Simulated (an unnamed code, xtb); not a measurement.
One start relaxed at several levels (xtb for GFN2-xTB, else the unnamed code in def2-TZVP; the unnamed code runs restricted): C2H7FSi2, drawn as C=[Si](F)C[SiH3].

```xyz
12

Si     0.3247    -1.4580     1.3917
F     -0.7331     1.7453     1.2353
C     -0.4562     1.9403    -1.6500
Si    -0.3228     1.0468    -0.2442
C      0.2803    -0.7201    -0.3233
H     -1.0266    -1.4363     1.9713
H      1.2365    -0.6759     2.2400
H      0.8007    -2.8467     1.3119
H     -0.1931     1.4941    -2.6027
H     -0.8056     2.9659    -1.6093
H      1.3002    -0.7412    -0.7592
H     -0.4052    -1.3143    -0.9616
```
Charge 0, spin multiplicity 1.

The start has about Cs symmetry, which a relaxation tends to keep; saddle points are then followed down their imaginary modes, and whether a run stops on one can hang on numerical noise. Bonds are judged by distance (1.2 times the sum of covalent radii, 1.32 for bridging hydrogen, 1.5 where pieces are held stiffly; atoms across a flat four-ring of two O, N, S or halogen bridges, and doubly bridged s-block atoms, are not joined).

| level | first stationary point | lowering from it (kcal/mol) | final structure | point group | C–Si bonds (Å) | F–Si bonds (Å) | C–H bonds (Å) | lowest mode (cm⁻¹) | rough cost (core-s, shared machine) |
|---|---|---|---|---|---|---|---|---|---|
| GFN2-xTB | first-order saddle, 40i cm⁻¹ | 0.8 | same bonds | C1 | 1.747 to 1.911 | 1.618 | 1.074 to 1.093 | 39 | - |
| PBE | first-order saddle, 49i cm⁻¹ | 1.2 | same bonds | C1 | 1.700 to 1.898 | 1.614 | 1.089 to 1.102 | 31 | 600 |
| PBE0 | ? | ? | same bonds | C1 | ? | ? | ? | 31 | 1000 |

Estimate the withheld PBE0 entries.


- PBE0, first stationary point: first-order saddle, 51i cm⁻¹
- PBE0, C–Si bonds (Å): 1.685 to 1.885
- PBE0, F–Si bonds (Å): 1.594
- PBE0, C–H bonds (Å): 1.082 to 1.095
- PBE0, lowering from it (kcal/mol): 1.2

GFN2-xTB: Another start of this set ends 24.4 kcal/mol lower at this level (F[SiH]1C[SiH2]C1; Cs).
PBE: Another start of this set ends 35.5 kcal/mol lower at this level (the same four-ring, F[SiH]1C[SiH2]C1, whose cross-ring Si···Si contact falls within the distance limit for a bond; Cs).
PBE0: Another start of this set ends 38.8 kcal/mol lower at this level (the same four-ring, again with a short cross-ring Si···Si contact; Cs).
